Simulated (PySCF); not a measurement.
Excitations are Tamm–Dancoff values on a coarser integration grid. The basis has no diffuse functions, so Rydberg states are missing or too high.

## C2H4B2 (charge 0, multiplicity 1)

Method: CAM-B3LYP-D3(BJ)/def2-TZVP in PySCF. In this run the bonds changed from the drawn structure B1=CCB1.

```
Quantity                                                                      Value
-------------------------------------------  --------------------------------------
HOMO                                                                       -7.84 eV
dipole moment                                                                1.11 D
LUMO                                                                       -1.08 eV
HOMO–LUMO gap                                                               6.76 eV
S1 excitation (TDA)                                                         3.85 eV
S1 oscillator strength                                                        0.098
brightest of the four lowest singlets (TDA)                                 3.85 eV
T1 excitation (TDA)                                                         2.11 eV
S1–T1 gap (TDA)                                                             1.74 eV
vertical ionisation energy (Delta-SCF)                                      8.76 eV
total energy                                                            -3486.92 eV
cost                                         about 80 core-seconds (a rough figure)
```

Bond lengths (Å): B1–C2 1.365, B1–C3 1.859, B1–B4 1.567, C2–C3 1.592, C2–H5 1.071, C3–B4 1.633, C3–H6 1.093, C3–H7 1.093, B4–H8 1.176. Angles (°): C2–B1–C3 56.7, C2–B1–B4 112.9, C3–B1–B4 56.2, B1–C2–C3 77.5, B1–C2–H5 156.3, C3–C2–H5 126.3, B1–C3–C2 45.8, B1–C3–B4 52.8, B1–C3–H6 124.6, B1–C3–H7 124.6, C2–C3–B4 98.7, C2–C3–H6 112.7, C2–C3–H7 112.7, B4–C3–H6 110.8, B4–C3–H7 110.8, H6–C3–H7 110.7, B1–B4–C3 71.0, B1–B4–H8 156.9, C3–B4–H8 132.2.
